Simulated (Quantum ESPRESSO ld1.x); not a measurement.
Species: Cm4+. Configuration: [Rn] 5f6.

All-electron calculation, Dirac Kohn-Sham, BP86, spin-unpolarised, spherical densities, point nucleus; open shells fill j = l - 1/2 first. Program: ld1.x of Quantum ESPRESSO 7.5.

Energy parts (hartree):
part                     energy
total                 -31366.79
kinetic                39506.78
electron-nucleus      -81825.74
Hartree                11472.51
exchange-correlation    -520.34

Orbitals (lengths in bohr, moments of r in powers of bohr; r(90%) holds 90 % of the orbital's charge):
orbital  occ.  eigenvalue (hartree)  r(90%)       <r^4>   <1/r>      <r^2>  small-component weight
1s1/2       2              -4729.47  0.0238   1.549e-07   133.4  0.0002309                1.41e-01
2s1/2       2              -899.054  0.0839  0.00002057   34.02   0.003379                3.36e-02
2p1/2       2              -867.812  0.0724  0.00001163   33.86   0.002308                3.37e-02
2p3/2       4              -693.397  0.0868  0.00002368   23.95   0.003469                2.79e-02
3s1/2       2              -231.229   0.204   0.0007308   12.30    0.02191                1.16e-02
3p1/2       2              -217.088   0.196   0.0006158   12.18    0.01960                1.15e-02
3p3/2       4              -176.447   0.223    0.001033   9.547    0.02568                9.85e-03
3d3/2       4              -154.565   0.199   0.0006461   9.450    0.01916                9.74e-03
3d5/2       6              -146.536   0.206   0.0007469   8.946    0.02076                9.33e-03
4s1/2       2              -61.5699   0.427     0.01451   5.272     0.1007                4.28e-03
4p1/2       2              -55.1310   0.429     0.01464   5.153    0.09995                4.17e-03
4p3/2       4              -44.3074   0.482     0.02326   4.251     0.1265                3.52e-03
4d3/2       4              -34.2174   0.486     0.02379   4.075     0.1245                3.30e-03
4d5/2       6              -32.2593   0.502     0.02696   3.898     0.1327                3.15e-03
4f5/2       6              -18.9786   0.501     0.02667   3.647     0.1232                2.81e-03
4f7/2       8              -18.4499   0.509     0.02831   3.581     0.1271                2.75e-03
5s1/2       2              -15.1707   0.865      0.2473   2.370     0.4206                1.44e-03
5p1/2       2              -12.5932   0.902      0.2912   2.255     0.4526                1.33e-03
5p3/2       4              -9.89398    1.01      0.4664   1.916     0.5724                1.10e-03
5d3/2       4              -6.14010    1.14      0.7434   1.699     0.7044                8.97e-04
5d5/2       6              -5.73607    1.18      0.8528   1.630     0.7538                8.46e-04
6s1/2       2              -3.46591    1.87       5.416   1.014      1.957                3.66e-04
6p1/2       2              -2.68125    2.08       8.127  0.9105      2.374                3.01e-04
6p3/2       4              -2.20213    2.37       13.71  0.7761      3.089                2.32e-04
5f5/2       6              -1.70420    1.79       4.464   1.151      1.548                4.51e-04
5f7/2       0              -1.64839    1.83       4.905   1.124      1.621                4.33e-04

The highest occupied level is 5f5/2 at -46.374 eV. For comparison, the ionisation energy in NIST's Atomic Spectra Database is 51 eV (theoretical). In exact Kohn-Sham theory the highest level is minus the ionisation energy, but local and semilocal functionals leave it too shallow, through self-interaction and a potential that decays too fast; potentials with the right tail come closer. Summed over all electrons, <r^2> = 46.06 bohr^2, which gives a Langevin (diamagnetic) susceptibility term of -36.5 x 10^-6 cm^3/mol. The density falls to 0.001 e/bohr^3 at r = 3.29 bohr.

Beside tabulated values, note that spin-unpolarised runs miss the spin-polarisation part of the exchange energy of open shells.

The calculation behind this needed 0.98 s on one thread of Intel Xeon at 2.6 GHz. The host was shared with other jobs, which can slow a run.
